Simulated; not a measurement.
Family: H-ended zinc-blende GaP [110] rods of face-fused cages. All species are isolated molecules in the gas phase. Each species was relaxed from one start; no search for lower structures was made at this level.

Computed with PBE-D3(BJ)/def2-SVP.

```tsv
species	vertical ionisation energy (Delta-SCF) (eV)	dipole moment (D)	HOMO (eV)	LUMO (eV)
Ga7P7H20 rod of 2 cages	?	11.67	-5.77	?
Ga11P11H28 rod of 4 cages	6.89	22.98	-5.21	-2.54
Ga15P15H36 rod of 6 cages	?	35.52	-4.86	-2.92
Ga19P19H44 rod of 8 cages	6.04	49.29	?	-3.24
```

Problem. Complete the blanks.

Solution. 
- Ga7P7H20 rod of 2 cages, vertical ionisation energy (Delta-SCF) (eV): 7.67
- Ga7P7H20 rod of 2 cages, LUMO (eV): -1.99
- Ga15P15H36 rod of 6 cages, vertical ionisation energy (Delta-SCF) (eV): 6.40
- Ga19P19H44 rod of 8 cages, HOMO (eV): -4.59
